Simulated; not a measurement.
Values are calculated unless marked as measured or tabulated.
Fr XIII, configuration [Xe] 4f14 5d7 (the NIST ground configuration). Code: a radial shooting solver on a logarithmic mesh with Libxc functionals. Model: Dirac Kohn-Sham, PBE, spin-unpolarised, spherical densities, point nucleus; open shells are shared between the two j in proportion to 2j + 1.

Spin-orbit splittings of the eigenvalues, e(l+1/2) - e(l-1/2), with zeta = 2 splitting/(2l+1) and mean radii in bohr:

shell	occ.	splitting (eV)	zeta (eV)	<r> j=l-1/2	<r> j=l+1/2
2p	6	2911	1940	0.05010	0.05966
3p	6	660.7	440.4	0.1506	0.1679
3d	10	137.6	55.06	0.1453	0.1504
4p	6	167.5	111.6	0.3492	0.3844
4d	10	31.21	12.48	0.3842	0.3951
4f	14	7.695	2.199	0.3921	0.3977
5p	6	38.22	25.48	0.7711	0.8426
5d	7	5.999	2.400	0.9384	0.9608

The calculation behind this took 0.16 s on one thread (processor not recorded).
